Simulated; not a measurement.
Relaxation path of Al3Si (start arrangement: centred triangle, atoms in the order Al-Al-Al-Si). Method: PBE-D3(BJ)/def2-TZVP, unrestricted.

```xyz
4

Al     0.0000     0.0000     0.0000
Al     2.4189     0.0000     0.0000
Al    -1.2095     2.0948     0.0000
Si    -1.2095    -2.0948     0.0000
```
Charge 0, spin multiplicity 2.

Energy above the end point at the optimiser's evaluations (trial steps that it rejected included):

(evaluation, kcal/mol): (1, 50.07); (2, 47.72); (3, 47.19); (4, 46.28); (5, 45.89); (6, 44.94); (7, 44.12); (8, 41.68); (9, 38.22); (10, 33.11); (11, 26.47); (12, 19.77); (13, 13.50); (14, 7.72); (15, 1.71); (16, 0.79); (17, 0.13); (18, 0.00); (19, 0.00)

Distances along the way (Å):

| evaluation | Al2–Si4 | Al3–Si4 |
|---|---|---|
| 1 | 4.19 | 4.19 |
| 4 | 4.34 | 4.34 |
| 8 | 3.84 | 3.84 |
| 11 | 3.15 | 3.14 |
| 15 | 2.40 | 2.40 |
| 19 | 2.40 | 2.40 |

Outcome: the atoms rearrange to a network that is planar, 5 bonds (2 Al with 2 neighbours, 1 Al with 3 neighbours, 1 Si with 3 neighbours); minimum (C2v). The multiplicity was held at 2; other spin states were not compared, and one may lie lower. <S²> = 0.76.
